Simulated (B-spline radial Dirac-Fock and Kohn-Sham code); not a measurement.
# Scattering functions of Pa⁴²⁺

System: protactinium as Pa⁴²⁺, [Kr] 4d10 4f3.

Level of theory: Dirac-Fock orbitals of the configuration average with a finite nucleus; a B-spline atomic structure program. f₀ is the Fourier transform of the spherical electron density, S the Waller-Hartree incoherent function, and s = sin θ/λ.

```
s (Å⁻¹)      f₀       S
      0  49.000   0.000
   0.07  48.892   0.083
   0.09  48.822   0.137
   0.11  48.735   0.205
   0.13  48.631   0.285
   0.16  48.442   0.430
    0.2  48.132   0.667
   0.24  47.758   0.952
   0.29  47.203   1.372
   0.35  46.416   1.961
   0.42  45.346   2.749
   0.51  43.760   3.895
   0.62  41.564   5.440
   0.76  38.495   7.527
   0.92  34.834   9.940
   1.12  30.378  12.838
   1.36  25.654  16.037
   1.65  21.216  19.507
      2  17.618  23.197
   2.43  14.910  27.005
   2.95  12.616  30.584
   3.58  10.155  33.781
   4.35   7.665  36.662
```

f₀ starts at the number of electrons, 49, and has fallen to half at s ≈ 1.44 Å⁻¹. The sum of ⟨r²⟩ over the electrons is 2.983 bohr².

Values without a named source are computed, but for edge energies of neutral atoms, which are taken from tables.
